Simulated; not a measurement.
Question: Species: the plutonium ion Pu65+. Configuration: [Ar] 3d10 4s1. Method: Dirac Kohn-Sham, PBE, spin-unpolarised, spherical densities, point nucleus; computed with a radial shooting solver on a logarithmic mesh with Libxc functionals. Some entries of the table are withheld. Estimate them.

orbital,occ.,eigenvalue (eV),r(max) (bohr)
1s1/2,2,-126338.6,0.007792
2s1/2,2,(1),0.04686
2p1/2,2,(2),0.03324
2p3/2,4,(3),0.04241
3s1/2,2,-9747.289,0.1312
3p1/2,2,-9403.168,(4)
3p3/2,4,-8361.096,(5)
3d3/2,4,-7847.243,(6)
3d5/2,6,-7634.099,(7)
4s1/2,1,(8),0.2741

Answer: 
(1) 2s1/2 eigenvalue (eV): -27125.20
(2) 2p1/2 eigenvalue (eV): -26336.21
(3) 2p3/2 eigenvalue (eV): -22045.66
(4) 3p1/2 r(max) (bohr): 0.1212
(5) 3p3/2 r(max) (bohr): 0.1386
(6) 3d3/2 r(max) (bohr): 0.1060
(7) 3d5/2 r(max) (bohr): 0.1106
(8) 4s1/2 eigenvalue (eV): -4876.205

Run time: the run behind this took 0.11 s of wall time on one thread (processor not recorded).
